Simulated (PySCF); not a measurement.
Isomers of C7H12O2S.

All values: PBE0/pcSseg-1 (PySCF) at GFN2-xTB geometries, gas phase, one conformer each.

Question: Rank by the lowest IAO charge on any atom, highest value first.
A. `[CH3:1][S:2](=[O:3])(=[O:4])/[CH:5]=[CH:6]\[CH:7]1[CH2:8][CH2:9][CH2:10]1` with C1–S2–C5–C6 -177°, C5–C6–C7–C8 -161°, C6–C7–C8–C9 -130°, C7–C8–C9–C10 12°, C8–C9–C10–C7 -12°, C6–C7–C10–C9 133°
B. `[CH3:1][CH2:2][C@@H:3]1[CH2:4][C@H:5]2[O:6][CH2:7][S:8][C@@H:9]1[O:10]2` with C1–C2–C3–C4 -69°
C. `[CH3:1][C@@H:2]1[CH2:3][S:4][C@@:5]([CH3:6])([C:7](=[O:8])[OH:9])[CH2:10]1` with S4–C5–C7–O8 97°, C5–C7–O9–H 175°, C1–C2–C3–S4 -165°, C2–C3–S4–C5 21°, C3–S4–C5–C6 128°, S4–C5–C10–C2 -31°

Answer: B (-0.417 e), C (-0.479 e), A (-0.895 e).

Question: Rank by the highest Hirshfeld charge on any atom, highest value first.
A. `[CH3:1][CH2:2][C@@H:3]1[CH2:4][C@H:5]2[O:6][CH2:7][S:8][C@@H:9]1[O:10]2` with C1–C2–C3–C4 -69°
B. `[CH2:1]=[CH:2]/[C:3](=[CH:4]\[CH3:5])[S:6](=[O:7])(=[O:8])[CH2:9][CH3:10]` with C1–C2–C3–C4 -159°, C2–C3–S6–O7 174°, C3–S6–C9–C10 63°
C. `[CH3:1][C@@H:2]1[CH2:3][S:4][C@@:5]([CH3:6])([C:7](=[O:8])[OH:9])[CH2:10]1` with S4–C5–C7–O8 97°, C5–C7–O9–H 175°, C1–C2–C3–S4 -165°, C2–C3–S4–C5 21°, C3–S4–C5–C6 128°, S4–C5–C10–C2 -31°

Answer: B (+0.518 e), C (+0.200 e), A (+0.105 e).

Question: Rank by LUMO energy, highest first.
A. `[CH2:1]=[CH:2]/[C:3](=[CH:4]\[CH3:5])[S:6](=[O:7])(=[O:8])[CH2:9][CH3:10]` with C1–C2–C3–C4 -159°, C2–C3–S6–O7 174°, C3–S6–C9–C10 63°
B. `[CH2:1]=[CH:2][C@H:3]1[CH2:4][CH2:5][CH2:6][CH2:7][S:8]1(=[O:9])=[O:10]` with C1–C2–C3–C4 138°, C2–C3–C4–C5 -179°, C3–C4–C5–C6 -66°, C4–C5–C6–C7 65°, C5–C6–C7–S8 -62°
C. `[CH3:1][C@@H:2]1[CH2:3][S:4][C@@:5]([CH3:6])([C:7](=[O:8])[OH:9])[CH2:10]1` with S4–C5–C7–O8 97°, C5–C7–O9–H 175°, C1–C2–C3–S4 -165°, C2–C3–S4–C5 21°, C3–S4–C5–C6 128°, S4–C5–C10–C2 -31°
D. `[CH3:1][CH2:2][C@@H:3]1[CH2:4][C@@H:5]2[O:6][C@H:7]1[O:8][CH2:9][S:10]2` with C1–C2–C3–C4 -70°
E. `[CH3:1][S:2](=[O:3])(=[O:4])/[CH:5]=[CH:6]\[CH:7]1[CH2:8][CH2:9][CH2:10]1` with C1–S2–C5–C6 -177°, C5–C6–C7–C8 -161°, C6–C7–C8–C9 -130°, C7–C8–C9–C10 12°, C8–C9–C10–C7 -12°, C6–C7–C10–C9 133°

Answer: D (0.85 eV), C (-0.11 eV), B (-0.37 eV), E (-0.82 eV), A (-1.37 eV).

All values together:

| SMILES | μ (D) | HOMO (eV) | LUMO (eV) | lowest IAO charge (e) | highest IAO charge (e) | lowest Hirshfeld charge (e) | highest Hirshfeld charge (e) |
| --- | --- | --- | --- | --- | --- | --- | --- |
| C[C@@H]1CS[C@@](C)(C(=O)O)C1 | 1.30 | -6.47 | -0.11 | -0.479 (O) | +0.522 (C) | -0.263 (O) | +0.200 (C) |
| CS(=O)(=O)/C=C\C1CCC1 | 3.75 | -7.65 | -0.82 | -0.895 (O) | +1.992 (S) | -0.322 (O) | +0.520 (S) |
| CC[C@@H]1C[C@H]2OCS[C@@H]1O2 | 3.08 | -6.54 | 0.86 | -0.417 (C) | +0.254 (C) | -0.147 (O) | +0.105 (C) |
| CC[C@@H]1C[C@@H]2O[C@H]1OCS2 | 3.09 | -6.56 | 0.85 | -0.417 (C) | +0.250 (C) | -0.146 (O) | +0.105 (C) |
| C=C/C(=C\C)S(=O)(=O)CC | 4.91 | -7.29 | -1.37 | -0.898 (O) | +1.970 (S) | -0.310 (O) | +0.518 (S) |
| C=C[C@H]1CCCCS1(=O)=O | 4.77 | -7.59 | -0.37 | -0.903 (O) | +1.963 (S) | -0.330 (O) | +0.512 (S) |

Conformers: `[CH3:1][C@@H:2]1[CH2:3][S:4][C@@:5]([CH3:6])([C:7](=[O:8])[OH:9])[CH2:10]1` with S4–C5–C7–O8 97°, C5–C7–O9–H 175°, C1–C2–C3–S4 -165°, C2–C3–S4–C5 21°, C3–S4–C5–C6 128°, S4–C5–C10–C2 -31°; `[CH3:1][S:2](=[O:3])(=[O:4])/[CH:5]=[CH:6]\[CH:7]1[CH2:8][CH2:9][CH2:10]1` with C1–S2–C5–C6 -177°, C5–C6–C7–C8 -161°, C6–C7–C8–C9 -130°, C7–C8–C9–C10 12°, C8–C9–C10–C7 -12°, C6–C7–C10–C9 133°; `[CH3:1][CH2:2][C@@H:3]1[CH2:4][C@H:5]2[O:6][CH2:7][S:8][C@@H:9]1[O:10]2` with C1–C2–C3–C4 -69°; `[CH3:1][CH2:2][C@@H:3]1[CH2:4][C@@H:5]2[O:6][C@H:7]1[O:8][CH2:9][S:10]2` with C1–C2–C3–C4 -70°; `[CH2:1]=[CH:2]/[C:3](=[CH:4]\[CH3:5])[S:6](=[O:7])(=[O:8])[CH2:9][CH3:10]` with C1–C2–C3–C4 -159°, C2–C3–S6–O7 174°, C3–S6–C9–C10 63°; `[CH2:1]=[CH:2][C@H:3]1[CH2:4][CH2:5][CH2:6][CH2:7][S:8]1(=[O:9])=[O:10]` with C1–C2–C3–C4 138°, C2–C3–C4–C5 -179°, C3–C4–C5–C6 -66°, C4–C5–C6–C7 65°, C5–C6–C7–S8 -62°.

Time and hardware: 6 timed runs behind this (PBE0/pcSseg-1 NMR shielding; inputs of 22 atoms) took 52 to 99 s of wall time each (median 55 s), on one thread of Arm Neoverse V1 (where recorded). Some hosts were shared with other jobs.
